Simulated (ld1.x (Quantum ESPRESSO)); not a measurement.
# Pseudopotential generation for hydrogen (H): PAW, PBEsol, non-relativistic.

ld1.x (Quantum ESPRESSO) 7.5 input, shortened:

```
&input
   title='H', zed=1., rel=0, dft='PBESOL', iswitch=3,
   config='1s1 2p-2'
 /
 &inputp
   pseudotype=3, lpaw=.true., tm=.true., lloc=-1, rcloc=0.90,
   nlcc=.false.,
   which_augfun='BESSEL', rmatch_augfun=1.05
 /
4
1S  1  0   1.00   0.00  1.25  1.50  0.0
1S  1  0   0.00   0.05  1.25  1.50  0.0
2P  2  1  -2.00   0.15  0.95  1.05  0.0
2P  2  1  -2.00   1.25  0.95  1.05  0.0
 &test
   configts(1)='1s1'
 /
```

All-electron outer shells of the reference configuration (PBEsol, non-relativistic, ld1.x):

```json
{"shell": "1s", "level (eV)": "-6.33", "outermost node (bohr)": "–", "outermost maximum (bohr)": "1.05"}
```

Results:

```
Cutoffs needed                            : 10 Ry and 18 Ry (the cutoffs (Ry, on a coarse ladder) from which the occupation-weighted sum of valence levels, in a spherical-Bessel basis at the reference potential, stays within 10 and 1 mRy of its value at 400 Ry)
Ghost test                                : no extra level below or beside the all-electron valence levels (s, p, d, f tested) (spherical-Bessel basis up to 400 Ry, 20 bohr box)
Lowest eigenvalue of the overlap operator : 0.97 (s channel)
```

Generation and tests took about 0.45 s on one core of a shared server CPU.
